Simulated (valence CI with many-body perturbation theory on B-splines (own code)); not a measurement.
**Energy levels of Cm⁶³⁺**

Method: relativistic CI+MBPT: five valence electrons over a frozen Dirac-Fock core [Ar] 3d10, a basis of 11 s, 11 p, 10 d, 8 f, 5 g, 2 h functions for each j, with the one-electron correlation potential Σ1 (screened to all orders), the two-electron term Σ2, the three-electron term Σ3, Breit, model QED; selected single and double excitations, second order for the rest, scaled by the run's own slope (own B-spline code, finite nucleus).

The last digits are not significant, and no measured levels were compared; by estimate large intervals hold to a few tenths of a per cent, small ones and those within an open d or f shell to about a per cent. Among the levels kept, up to 2000 cm⁻¹ of a level comes from second order outside the variational space, and about a tenth of that is noise between levels of different J, which matters for small intervals.

Levels 1 to 45 of 177, with energies above the lowest level, (4s^2 4p1/2^2 4p3/2) J=3/2. "Leading %" is the weight of the configuration and term that name the level; weights of strongly mixed levels are sums over their largest components and can fall short. In the jj column 3d3/2^4 stands for four electrons in 3d with j = 3/2. Lifetimes count E1, E2, E3, M1 and M2 decay at the calculated energies, and are blank where another channel may lead or the interval is too uncertain; long ones can be off by a factor of two.

| No. | Configuration | Term | J | E (Ry) | Leading % | Second component | g | Lifetime | Leading jj |
| --- | --- | --- | --- | --- | --- | --- | --- | --- | --- |
| 1 | 4s2.4p3 | 2P° | 3/2 | 0.000 | 49 | 27 % 4s2.4p3 2D° | 1.335 |  | 4s^2 4p1/2^2 4p3/2 (100 %) |
| 2 | 4s2.4p2.4d | 2D | 3/2 | 17.298 | 42 | 33 % 4s2.4p2.4d 4F | 0.783 | 20.0 ps | 4s^2 4p1/2^2 4d3/2 (100 %) |
| 3 | 4s2.4p2.4d | 2D | 5/2 | 23.882 | 35 | 19 % 4s2.4p2.4d 4D | 1.195 | 1.15 ps | 4s^2 4p1/2^2 4d5/2 (99 %) |
| 4 | 4s2.4p3 | 4S° | 3/2 | 28.083 | 55 | 44 % 4s2.4p3 2D° | 1.458 | 1.92 ns | 4s^2 4p1/2 4p3/2^2 (100 %) |
| 5 | 4s2.4p3 | 2D° | 5/2 | 28.639 | 99 |  | 1.190 | 5.29 ns | 4s^2 4p1/2 4p3/2^2 (99 %) |
| 6 | 4s2.4p3 | 2P° | 1/2 | 29.380 | 99 |  | 0.651 | 3.07 ns | 4s^2 4p1/2 4p3/2^2 (99 %) |
| 7 | 4s.4p4 | 4P | 5/2 | 39.973 | 67 | 30 % 4s.4p4 2D | 1.462 | 938 fs | 4s 4p1/2^2 4p3/2^2 (97 %) |
| 8 | 4s.4p4 | 2S | 1/2 | 41.615 | 61 | 24 % 4s.4p4 4P | 2.029 | 392 fs | 4s 4p1/2^2 4p3/2^2 (94 %) |
| 9 | 4s.4p4 | 2P | 3/2 | 41.755 | 46 | 32 % 4s.4p4 2D | 1.177 | 211 fs | 4s 4p1/2^2 4p3/2^2 (89 %) |
| 10 | 4s2.4p2.4f | 2F° | 5/2 | 42.748 | 41 | 30 % 4s2.4p2.4f 4G° | 0.846 | 1.38 ps | 4s^2 4p1/2^2 4f5/2 (99 %) |
| 11 | 4s2.4p2.4f | 2F° | 7/2 | 44.768 | 37 | 17 % 4s2.4p2.4f 4F° | 1.136 | 2.35 ps | 4s^2 4p1/2^2 4f7/2 (99 %) |
| 12 | 4s2.4p2.4d | 4F | 5/2 | 45.255 | 46 | 45 % 4s2.4p2.4d 2F | 0.959 | 28.8 ps | 4s^2 4p1/2 4p3/2 4d3/2 (99 %) |
| 13 | 4s2.4p2.4d | 4F | 3/2 | 45.353 | 39 | 26 % 4s2.4p2.4d 4D | 0.894 | 1.98 ps | 4s^2 4p1/2 4p3/2 4d3/2 (98 %) |
| 14 | 4s2.4p2.4d | 4D | 1/2 | 45.355 | 80 | 15 % 4s2.4p2.4d 2P | 0.190 | 28.8 ps | 4s^2 4p1/2 4p3/2 4d3/2 (99 %) |
| 15 | 4s2.4p2.4d | 2G | 7/2 | 45.851 | 55 | 25 % 4s2.4p2.4d 2F | 1.016 | 139 ps | 4s^2 4p1/2 4p3/2 4d3/2 (99 %) |
| 16 | 4s2.4p2.4d | 2D | 5/2 | 47.431 | 38 | 24 % 4s2.4p2.4d 2F | 1.148 | 100 fs | 4s^2 4p1/2 4p3/2 4d3/2 (97 %) |
| 17 | 4s2.4p2.4d | 2D | 3/2 | 47.675 | 35 | 26 % 4s2.4p2.4d 2P | 1.190 | 70.3 fs | 4s^2 4p1/2 4p3/2 4d3/2 (91 %) |
| 18 | 4s2.4p2.4d | 2P | 1/2 | 47.755 | 39 | 33 % 4s2.4p2.4d 4P | 1.683 | 88.2 fs | 4s^2 4p1/2 4p3/2 4d3/2 (95 %) |
| 19 | 4s2.4p2.4d | 4D | 7/2 | 51.024 | 48 | 36 % 4s2.4p2.4d 4F | 1.306 | 383 ps | 4s^2 4p1/2 4p3/2 4d5/2 (100 %) |
| 20 | 4s2.4p2.4d | 2G | 9/2 | 51.669 | 64 | 35 % 4s2.4p2.4d 4F | 1.180 | 19.1 ns | 4s^2 4p1/2 4p3/2 4d5/2 (100 %) |
| 21 | 4s2.4p2.4d | 2P | 3/2 | 51.770 | 47 | 23 % 4s2.4p2.4d 4P | 1.330 | 1.54 ps | 4s^2 4p1/2 4p3/2 4d5/2 (98 %) |
| 22 | 4s2.4p2.4d | 2F | 5/2 | 51.976 | 38 | 26 % 4s2.4p2.4d 2D | 1.111 | 1.61 ps | 4s^2 4p1/2 4p3/2 4d5/2 (98 %) |
| 23 | 4s2.4p2.4d | 4P | 5/2 | 52.995 | 40 | 38 % 4s2.4p2.4d 2D | 1.289 | 472 fs | 4s^2 4p1/2 4p3/2 4d5/2 (97 %) |
| 24 | 4s2.4p2.4d | 2F | 7/2 | 53.155 | 65 | 17 % 4s2.4p2.4d 4F | 1.132 | 611 fs | 4s^2 4p1/2 4p3/2 4d5/2 (98 %) |
| 25 | 4s2.4p2.4d | 2D | 3/2 | 53.431 | 60 | 22 % 4s2.4p2.4d 2P | 0.935 | 900 fs | 4s^2 4p1/2 4p3/2 4d5/2 (99 %) |
| 26 | 4s2.4p2.4d | 2P | 1/2 | 53.578 | 55 | 37 % 4s2.4p2.4d 2S | 1.214 | 718 fs | 4s^2 4p1/2 4p3/2 4d5/2 (98 %) |
| 27 | 4s.4p3.4d | 4D° | 5/2 | 57.042 | 29 | 17 % 4s.4p3.4d 6D° | 1.248 | 8.95 ps | 4s 4p1/2^2 4p3/2 4d3/2 (98 %) |
| 28 | 4s.4p3.4d | 4D° | 3/2 | 57.106 | 28 | 21 % 4s.4p3.4d 6D° | 1.258 | 3.60 ps | 4s 4p1/2^2 4p3/2 4d3/2 (98 %) |
| 29 | 4s.4p3.4d | 4P° | 1/2 | 57.141 | 47 | 26 % 4s.4p3.4d 6D° | 2.321 | 11.0 ps | 4s 4p1/2^2 4p3/2 4d3/2 (98 %) |
| 30 | 4s2.4p3 | 2P° | 3/2 | 57.560 | 50 | 28 % 4s2.4p3 2D° | 1.312 | 90.2 ps | 4s^2 4p3/2^3 (98 %) |
| 31 | 4s.4p3.4d | 2F° | 7/2 | 57.622 | 24 | 23 % 4s.4p3.4d 4F° | 1.229 | 8.71 ps | 4s 4p1/2^2 4p3/2 4d3/2 (96 %) |
| 32 | 4s.4p3.4d | 2D° | 3/2 | 58.613 | 33 | 13 % 4s.4p3.4d 4D° | 1.005 | 384 fs | 4s 4p1/2^2 4p3/2 4d3/2 (91 %) |
| 33 | 4s.4p3.4d | 2F° | 5/2 | 59.176 | 35 | 21 % 4s.4p3.4d 4G° | 0.924 | 189 fs | 4s 4p1/2^2 4p3/2 4d3/2 (95 %) |
| 34 | 4s.4p3.4d | 4D° | 1/2 | 59.227 | 45 | 29 % 4s.4p3.4d 2P° | 0.543 | 234 fs | 4s 4p1/2^2 4p3/2 4d3/2 (95 %) |
| 35 | 4s.4p3.4d | 4F° | 9/2 | 62.690 | 50 | 26 % 4s.4p3.4d 6D° | 1.337 | 17.5 ps | 4s 4p1/2^2 4p3/2 4d5/2 (98 %) |
| 36 | 4s2.4p.4d2 | 4G° | 5/2 | 62.987 | 49 | 35 % 4s2.4p.4d2 2F° | 0.758 | 255 fs | 4s^2 4p1/2 4d3/2^2 (95 %) |
| 37 | 4s.4p3.4d | 4D° | 5/2 | 63.705 | 29 | 20 % 4s.4p3.4d 4P° | 1.369 | 738 fs | 4s 4p1/2^2 4p3/2 4d5/2 (97 %) |
| 38 | 4s.4p3.4d | 2F° | 7/2 | 64.228 | 31 | 18 % 4s.4p3.4d 4D° | 1.257 | 840 fs | 4s 4p1/2^2 4p3/2 4d5/2 (94 %) |
| 39 | 4s.4p3.4d | 2D° | 3/2 | 64.346 | 36 | 17 % 4s.4p3.4d 4D° | 1.117 | 890 fs | 4s 4p1/2^2 4p3/2 4d5/2 (93 %) |
| 40 | 4s2.4p.4d2 | 2P° | 1/2 | 64.934 | 46 | 36 % 4s2.4p.4d2 4D° | 0.642 | 107 fs | 4s^2 4p1/2 4d3/2^2 (95 %) |
| 41 | 4s.4p3.4d | 4D° | 7/2 | 64.945 | 31 | 27 % 4s.4p3.4d 2F° | 1.204 | 257 fs | 4s 4p1/2^2 4p3/2 4d5/2 (93 %) |
| 42 | 4s2.4p.4d2 | 2D° | 3/2 | 65.422 | 38 | 31 % 4s2.4p.4d2 4F° | 0.801 | 56.7 fs | 4s^2 4p1/2 4d3/2^2 (91 %) |
| 43 | 4s.4p3.4d | 2P° | 1/2 | 65.487 | 49 | 31 % 4s.4p3.4d 4D° | 0.700 | 834 fs | 4s 4p1/2^2 4p3/2 4d5/2 (97 %) |
| 44 | 4s.4p3.4d | 2P° | 3/2 | 65.747 | 30 | 13 % 4s.4p3.4d 4P° | 1.331 | 248 fs | 4s 4p1/2^2 4p3/2 4d5/2 (92 %) |
| 45 | 4s.4p3.4d | 2D° | 5/2 | 66.001 | 33 | 22 % 4s.4p3.4d 2F° | 1.101 | 234 fs | 4s 4p1/2^2 4p3/2 4d5/2 (92 %) |

The ionisation energy to 4s2.4p2 3P_0 of the next ion comes out as 4319.5 eV (NIST: 4317 ± 19 eV (theoretical)). All 177 levels together are meant to be complete up to 93.865 Ry.

A run of the calculation behind this took 5.5 min on one thread of Arm Neoverse V1. The host was shared with other jobs, which can slow a run.
